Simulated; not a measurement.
Reactions of CH6BFSi, SMILES `BC[SiH2]F`.

Calculated with an electronic-structure code (gas phase, PBE0-D4/def2-TZVP geometries, no zero-point term in ΔE). CCSD(T)/CBS adds triple-zeta CCSD(T) − MP2 to the extrapolated MP2 energy (def2 sets, frozen cores). This one scheme is used for every species. Functionals use def2-TZVPP. Each species was taken in one conformer, which may not be the lowest.

| reaction | MP2/CBS(def2) (kJ/mol) | HF/CBS(def2) (kJ/mol) | ωB97X-V (kJ/mol) | CCSD/CBS(def2) (kJ/mol) |
| --- | --- | --- | --- | --- |
| `BC[SiH2]F` + `CC(O)N[SiH3]` → `BNC(C)O` + `F[SiH2]C[SiH3]` | -94 | -83 | -94 | -93 |
| `BC[SiH2]F` + `B1N[SiH2]1` → `BN1B[SiH2]1` + `C[SiH2]F` | -74 | -88 | -73 | -74 |
| `BC[SiH2]F` + `[NH2][AlH2]` → `F[SiH2][NH][AlH2]` + `BC` | -60 | -71 | -58 | -60 |
| `BC[SiH2]F` + `N[SiH](O)S[SiH3]` → `BC[SiH2]S[SiH3]` + `N[SiH](O)F` | -21 | -5 | -17 | -18 |

Q: Give the CCSD(T)/CBS values in the same order. (Best estimate.)

A: Computed: -95, -73, -59, -20 kJ/mol.

Largest T1 diagnostic: 0.014, for `B1N[SiH2]1`.

Wall-clock times of runs on species here (6 to 14 atoms): PBE0-D4/def2-TZVPP single point (13 runs), 1.3 to 6 s each; PBE0-D4/def2-TZVP vibrational analysis (9 runs), 38 s to 2.8 min each. They ran on 2 to 4 threads of various AMD EPYC and Arm Neoverse processors (where recorded). Some hosts were shared, and the program was a development build.
